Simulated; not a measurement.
Correlation energies from several functionals, in hartree. Species: Ac3+ [Rn]; Tc2+ [Kr] 4d5; Mo [Kr] 4d5 5s1. All-electron calculation, non-relativistic Kohn-Sham, exchange-only LDA, spin-polarised, spherical densities, point nucleus. Program: a radial shooting solver on a logarithmic mesh with Libxc functionals. Every spin shell is full or empty, so the densities are truly spherical. Functionals are evaluated on that one density, not self-consistently.

| functional | Ac3+ | Tc2+ | Mo |
|---|---|---|---|
| PW92 | -9.1849 | -3.8566 | -3.8107 |
| VWN5 | -9.2211 | -3.8745 | -3.8283 |
| PW91 | -5.8187 | -2.2805 | -2.2504 |
| AM05 | -8.6705 | -3.5837 | -3.5382 |
| OP (B88) | -4.6586 | -1.9586 | -1.9269 |
| TPSS | -5.4207 | -2.1033 | -2.0725 |
| revTPSS | -5.4635 | -2.1293 | -2.1002 |
| SCAN | -5.4479 | -2.0976 | -2.0843 |
| B95 | -6.7817 | -2.5469 | -2.5000 |
| Tao-Mo | -5.3068 | -2.0223 | -1.9932 |

Cost: 3 timed runs behind this took 0.26 to 0.41 s of wall time each, on one thread (processor not recorded).
